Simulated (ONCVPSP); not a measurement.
## Building the ONCV potential for tungsten (W) (PBE, fully relativistic).

| Item | Value |
| --- | --- |
| Element | W |
| Generator | ONCVPSP 4.0.1 |
| Type | optimised norm-conserving Vanderbilt (ONCV) |
| Functional | PBE |
| Relativity | fully relativistic |
| Frozen core | [Kr] 4d10 4f14 5s2 |
| Valence charge | 12 |
| Reference configuration | 5p6 5d4 6s2 |
| Partial waves | 6s: rc 2.05 bohr, ncon 5, nbas 9, qcut 3.1 1/bohr, 3 projectors, debl 3.2 Ha; 5p: rc 1.55 bohr, ncon 3, nbas 7, qcut 6.9 1/bohr, 2 projectors, debl 0.7 Ha; 5d: rc 1.80 bohr, ncon 5, nbas 9, qcut 5.9 1/bohr, 1 projector |
| Local potential | polynomial inside 1.55 bohr (lpopt 3, dvloc0 1 Ha) |
| Core correction | polynomial model core, fcfact 0.4 |

Open shells are filled in proportion to 2j + 1.

Q: Is a potential produced?

A: No. ONCVPSP 4.0.1 stopped with "optimize: ERROR ps0norm > uunorm, code will stop": the continuity conditions at rc already need more norm inside rc than the all-electron wave has, so norm conservation cannot be met. It happened in the s channel.

The ONCVPSP run behind this lasted 0.4 s of wall time on one thread (processor not recorded).
